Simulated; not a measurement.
Breaking the P1–N2 bond in PN (multiplicity 1 held). Energies count from the point at 1.483 Å.


Restricted levels (R-, RO-) in cc, def2 and unpolarised 6-31G sets keep to the state of the molecule at rest. Unrestricted levels (U-) break spin symmetry where that is lower. Curves can end on different states.

Cores are frozen in the correlated methods.

Codes used: unnamed code (Gaussian basis) for Hartree–Fock, density functionals and correlated methods.

**Question.** One of these levels gives 515.07 kcal/mol for the energy at R = 5.931 Å. Name it.
A. U-MP2/cc-pV(D+d)Z
B. U-CCSD(T)/cc-pV(D+d)Z
C. R-CCSD(T)/cc-pV(D+d)Z
D. R-HF/cc-pV(D+d)Z

**Answer.** D, R-HF/cc-pV(D+d)Z. The others give 97.27 (U-MP2/cc-pV(D+d)Z), -184.51 (R-CCSD(T)/cc-pV(D+d)Z), 116.47 (U-CCSD(T)/cc-pV(D+d)Z). The negative R-CCSD(T) value is a failure of the method, not the bond's true energy: on a closed-shell reference, which itself lies far too high at this distance, coupled cluster turns over as the triple bond breaks.

Doubts at one or more of the structures used: a restricted determinant that unrestricted orbitals would lower (R-HF/cc-pV(D+d)Z, R-CCSD(T)/cc-pV(D+d)Z); a spin-contaminated determinant (U-MP2/cc-pV(D+d)Z, U-CCSD(T)/cc-pV(D+d)Z); other coupled-cluster roots lie near (R-CCSD(T)/cc-pV(D+d)Z); T1 above 0.05 (R-CCSD(T)/cc-pV(D+d)Z, U-CCSD(T)/cc-pV(D+d)Z).

The program is a first-principles code.
